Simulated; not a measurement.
`C[SiH2][SiH](F)F` + HCl → `F[SiH](F)Cl` + `C[SiH3]` at 500 K and 1 bar (cleavage of the Si–Si bond).

Program: an electronic-structure code. Geometries: PBE0-D4/def2-TZVP. ΔE: electronic, gas phase. CCSD(T)/CBS is the MP2 limit (def2-TZVPP, def2-QZVPP) plus CCSD(T) − MP2 in def2-TZVPP, frozen cores. This one scheme is used for every species. One conformer a species, not always the lowest.

```json
{"species": "`C[SiH2][SiH](F)F`", "CCSD(T)/CBS energy (Eh)": "-819.54558", "H − E (kJ/mol)": "232.6", "S (J/(mol·K))": "444.1"}
{"species": "HCl", "CCSD(T)/CBS energy (Eh)": "-460.38127", "H − E (kJ/mol)": "32.5", "S (J/(mol·K))": "201.9"}
{"species": "`F[SiH](F)Cl`", "CCSD(T)/CBS energy (Eh)": "-949.23245", "H − E (kJ/mol)": "73.7", "S (J/(mol·K))": "338.6"}
{"species": "`C[SiH3]`", "CCSD(T)/CBS energy (Eh)": "-330.73916", "H − E (kJ/mol)": "189.7", "S (J/(mol·K))": "296.8"}
```

H − E and S are ideal-gas, rigid-rotor, harmonic terms from PBE0-D4/def2-TZVP, for one conformer and one mirror image of each species. 1 Eh = 2625.50 kJ/mol, R = 8.31446 J/(mol·K).

Task: By hand: ΔE, ΔH, ΔS and ΔG.

Result: ΔE = (-949.23245) + (-330.73916) − (-819.54558) − (-460.38127) = -0.04476 Eh = -117.5 kJ/mol. Δ(H − E) = 73.7 + 189.7 − 232.6 − 32.5 = -1.7, so ΔH = -119.2 kJ/mol. ΔS = 338.6 + 296.8 − 444.1 − 201.9 = -10.6 J/(mol·K). ΔG = -119.2 − 500 × (-10.6)/1000 = -113.9 kJ/mol.

Task: By hand: the equilibrium constant, and the temperature at which ΔG would vanish if ΔH and ΔS stayed fixed.

Result: log₁₀ K = −ΔG/(RT ln 10) = 11.9. ΔG = 0 at ΔH/ΔS = 11245 K, far beyond where these terms or the molecules hold.

The number of gas molecules stays the same, so ΔS is small and ΔH decides. A doubt of 5 kJ/mol in ΔE shifts log₁₀ K by 0.5 here. Other conformers and mirror images would add mixing entropy, several J/(mol·K) or more a flexible species. Modes under 60 cm⁻¹, often nearly free rotors, make the harmonic entropy too high. These are equilibria of isolated gas molecules and say nothing of rates. Largest T1 diagnostic: 0.012 (customary marks: 0.02 for closed shells, 0.045 for open ones).

Wall-clock times of runs on species here (2 to 11 atoms): CCSD(T)/def2-QZVPP single point, 0.95 s on 2 threads; PBE0-D4/def2-TZVPP single point (4 runs), 0.2 to 3.4 s each on 2 to 4 threads; PBE0-D4/def2-TZVP relaxation (4 runs), 0.65 to 26 s each on 2 to 4 threads; MP2/def2-QZVPP single point (2 runs), 8.5 to 15 s each on 2 to 4 threads; CCSD(T)/def2-TZVPP single point (4 runs), 0.25 to 55 s each on 2 to 4 threads; PBE0-D4/def2-TZVP vibrational analysis (4 runs), 1.5 to 64 s each on 2 to 4 threads. They ran on AMD EPYC 9R45 or Arm Neoverse V2 (where recorded). Some hosts were shared, and the program was a development build.
